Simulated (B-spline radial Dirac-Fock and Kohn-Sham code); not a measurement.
## Elastic scattering of 20.9 keV positrons by the free fermium atom

These are calculated numbers from a radial B-spline solver; the model is relativistic (Dirac) partial waves in the static field of the Dirac-Fock atom, without polarisation or absorption potentials.

```tsv
θ (°)	dσ/dΩ (a₀²/sr)
5	15.6
10	1.93
15	0.562
20	0.224
25	0.110
30	0.0620
35	0.0382
40	0.0249
45	0.0171
50	0.0121
55	0.00889
60	0.00670
65	0.00518
70	0.00410
75	0.00330
80	0.00271
85	0.00226
90	0.00191
95	0.00164
100	0.00143
105	0.00126
110	0.00112
115	0.00100
120	0.000909
125	0.000832
130	0.000768
135	0.000715
140	0.000672
145	0.000636
150	0.000606
155	0.000582
160	0.000564
165	0.000550
170	0.000540
175	0.000534
```

The total elastic cross section is 2.53 a₀², the first transport cross section 0.0429 a₀² and the second, weighted with (3/2) sin²θ, 0.0950 a₀². The mean deflection is ⟨1 − cos θ⟩ = 0.0170, and 0.25 % of the collisions scatter beyond 90°.
